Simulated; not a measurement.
Question: The fermium ion Fm15+, 85 electrons, occupied as [Hg] 5f5. Method: scalar-relativistic Kohn-Sham, LB94 model potential, spin-polarised, spherical densities, finite nucleus; open shells are filled with parallel spins first (spin-orbit coupling, left out, can overturn this in heavy ions); Fermi nuclear charge, rms radius 5.89 fm (estimated from 0.836 A^(1/3) + 0.57 fm); computed with a radial shooting solver on a logarithmic mesh with Libxc functionals. Some entries of the table are withheld. Estimate them.

orbital  occ.  eigenvalue (eV)  <r^2> (bohr^2)  r(max) (bohr)
1s down     1        -143292.3       0.0002043       0.006911
1s up       1        -143292.3       0.0002043       0.006911
2s down     1        -27959.58        0.003016        0.04220
2s up       1        -27959.53        0.003016        0.04220
2p down     3        -22538.92        0.002835        0.03704
2p up       3        -22538.88        0.002835        0.03704
3s up       1        -7476.635         0.01937         0.1202
3s down     1        -7476.335         0.01936         0.1202
3p up       3        -6000.860         0.02153         0.1252
3p down     3        -6000.458         0.02152         0.1252
3d up       5        -4879.773         0.01807         0.1028
3d down     5        -4879.509         0.01807         0.1028
4s up       1        -2216.476         0.08792         0.2668
4s down     1        -2215.649         0.08798         0.2668
4p up       3        -1737.072          0.1050         0.2894
4p down     3        -1736.553          0.1051         0.2895
4d up       5        -1310.307          0.1132         0.2919
4d down     5        -1309.859          0.1133         0.2920
4f up       7        -879.2099          0.1064         0.2490
4f down     7        -878.5541          0.1065         0.2491
5s up       1        -735.1120          0.3516         0.5393
5s down     1        -734.8266          0.3506         0.5389
5p up       3        -577.7243          0.4493         0.6038
5p down     3        -576.7989          0.4474         0.6030
5d up       5        -427.9680          0.5780            (1)
5d down     5        -426.4488          0.5746            (2)
6s up       1        -324.6480             (3)          1.057
6s down     1        -322.0198             (4)          1.055
5f up       5        -284.2299          0.8331         0.7657
5f down     0        -282.1388          0.8271         0.7624

Answer: 
(1) 5d up r(max) (bohr): 0.6688
(2) 5d down r(max) (bohr): 0.6674
(3) 6s up <r^2> (bohr^2): 1.295
(4) 6s down <r^2> (bohr^2): 1.295

Timing: the run behind this took 0.32 s of wall time on one thread (processor not recorded).
